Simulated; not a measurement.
Reactions of `N[SiH](N)Cl`.

Calculated with an electronic-structure code (gas phase, PBE0-D4/def2-TZVP geometries, no zero-point term in ΔE). CCSD(T)/CBS is the MP2 limit (def2-TZVPP, def2-QZVPP) plus CCSD(T) − MP2 in def2-TZVPP, frozen cores. This one scheme is used for every species, atoms too. Functionals use def2-TZVPP. B3LYP here is the variant with VWN-RPA as its local correlation; programs differ in this. No spin–orbit coupling; open shells (•) take unrestricted orbitals. Spin–orbit coupling would lower the free atoms: a little for F. Each species was taken in one conformer, which may not be the lowest.

```csv
reaction,B3LYP-D4 (kcal/mol),CCSD(T)/def2-SVP (kcal/mol),CCSD/CBS(def2) (kcal/mol),ωB97M-V (kcal/mol),CCSD(T)/CBS(def2) (kcal/mol)
`N[SiH](N)Cl` + CH₃OH → `CO[SiH](N)Cl` + NH₃,-10.4,-10.1,-10.0,-10.2,-10.2
`N[SiH](N)Cl` + H• → `[NH][SiH](N)Cl`• + H₂,7.4,12.0,11.0,11.8,12.0
`N[SiH](N)Cl` + F• → `[NH][SiH](N)Cl`• + H–F,-20.7,-13.2,-19.6,-18.4,-20.4
`N[SiH](N)Cl` + H₂O → `N[SiH](N)O` + HCl,0.3,0.0,0.5,0.4,0.8
`N[SiH](N)Cl` + NH₃ → `N[SiH](N)N` + HCl,12.2,12.0,12.0,12.3,12.1
```

Largest T1 diagnostic: 0.012, for `[NH][SiH](N)Cl`•.

Wall times of runs on species here (2 to 11 atoms): CCSD(T)/def2-SVP single point (11 runs), 0.1 to 6.5 s each; PBE0-D4/def2-TZVP vibrational analysis (11 runs), 0.15 s to 2.7 min each. They ran on 2 to 4 threads of AMD EPYC 7R13 or Arm Neoverse V1 (where recorded). Some hosts were shared with other jobs. The program was a development build.
